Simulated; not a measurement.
All-electron atom: Lr1.25+ in [Hg] 5f14 7s2 6p(up 3, down 2.75) (fractional occupations, a model configuration). All-electron calculation, scalar-relativistic Kohn-Sham, r2SCAN, spin-polarised, spherical densities, finite nucleus; meta-GGA in the generalised Kohn-Sham scheme; Fermi nuclear charge, rms radius 5.95 fm (estimated from 0.836 A^(1/3) + 0.57 fm). Program: a radial shooting solver on a logarithmic mesh with Libxc functionals.

Radial electron density D(r) = 4 pi r^2 rho(r):

r (bohr),D(r) (e/bohr),spin D(r)
0.0004879,17.40,-0.00000470
0.0005725,21.24,-0.00000556
0.0006665,25.57,-0.00000643
0.0007822,30.95,-0.00000732
0.0009179,37.27,-0.00000806
0.001069,44.24,-0.00000842
0.001254,52.66,-0.00000805
0.001472,62.21,-0.00000627
0.001713,72.33,-0.00000231
0.00201,83.96,0.00000585
0.002359,96.37,0.0000207
0.002768,109.2,0.0000465
0.003223,121.2,0.0000869
0.003782,133.1,0.000155
0.004438,143.3,0.000264
0.005167,150.5,0.000423
0.006064,154.8,0.000675
0.007116,155.1,0.00105
0.008284,151.9,0.00156
0.009721,145.8,0.00230
0.01141,138.9,0.00329
0.01328,134.3,0.00445
0.01558,134.6,0.00586
0.01829,142.9,0.00726
0.02129,158.3,0.00831
0.02499,179.5,0.00867
0.02932,199.2,0.00784
0.03413,209.3,0.00579
0.04006,205.9,0.00276
0.04701,190.1,0.000194
0.05472,173.0,0.0000105
0.06422,166.0,0.00353
0.07536,177.1,0.00983
0.08844,197.4,0.0145
0.103,206.5,0.0126
0.1208,191.2,0.00358
0.1418,158.9,-0.00434
0.1651,136.7,-0.000653
0.1937,138.9,0.0149
0.2273,153.8,0.0252
0.2646,152.3,0.0165
0.3105,122.8,0.000327
0.3644,83.98,0.00772
0.4242,61.46,0.0391
0.4979,56.89,0.0570
0.5842,57.59,0.0253
0.6801,52.34,-0.0169
0.7982,41.47,-0.00384
0.9366,30.69,0.0858
1.09,22.75,0.190
1.28,16.15,0.248
1.502,10.61,0.228
1.748,6.479,0.161
2.051,3.593,0.0861
2.407,2.041,0.0355
2.825,1.290,0.0109
3.289,0.8695,0.00217
3.86,0.5196,-0.000384
4.529,0.2517,-0.000602
5.273,0.09796,-0.000338
6.188,0.02650,-0.000118
7.261,0.004983,-0.0000274
8.453,0.0007000,-0.00000464

D(r) has 5 maxima, at r = 0.00667, 0.0355, 0.102, 0.244, 0.561 bohr, and minima at 0.0143, 0.0632, 0.176, 0.486 bohr, inside which lie 1.80, 10.68, 30.28, 63.14 electrons.

Run time: the calculation behind this took 0.42 s on one thread (processor not recorded).
